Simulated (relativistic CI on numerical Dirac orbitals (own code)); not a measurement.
## Np⁴⁺: 6s photoemission

Computed with this model: Dirac-Coulomb-Breit CI, orbitals from a KLI potential per configuration, QED by a radiative potential, valence Slater integrals scaled by 0.9, multiplet model of photoemission in the sudden approximation; configurations [Rn] 5f3 → [Xe] 4f14 5d10 5f3 6s 6p6; 300 K; Lorentzian 1.4 eV and Gaussian 0.6 eV FWHM. Energies are those of the free ion, without screening or charge transfer. The energies are binding energies and can lie tens of eV above those of solids. Without intra-shell correlation the exchange splitting of an s hole comes out too large, often by half or more. S is read from ⟨S²⟩ = S(S + 1).

Computed curve for free ion, scaled to 100 at the maximum (points under 2 are left out and the grid is thinned):

```
Energy (eV)  Intensity
       89.2        2.1
       89.6        2.4
       89.8        2.5
       90.2        2.9
       90.6        3.5
       91.0        4.2
       91.2        4.6
       91.6        5.7
       92.0        7.3
       92.2        8.3
       92.6       11.1
       93.0       15.7
       93.4       23.7
       93.6       29.9
       94.0       49.6
       94.4       78.9
       94.6       92.3
       95.0       99.6
       95.4       79.1
       95.8       53.3
       96.0       44.2
       96.4       34.8
       96.8       34.4
       97.2       38.6
       97.4       41.2
       97.8       44.7
       98.2       41.2
       98.4       36.6
       98.8       25.3
       99.2       16.3
       99.6       11.0
       99.8        9.2
      100.2        6.8
      100.6        5.2
      100.8        4.6
      101.2        3.7
      101.6        3.1
      102.0        2.6
      102.2        2.4
      102.6        2.1
```

The ground state has S = 1.39, and the centroid lies at 95.81 eV.
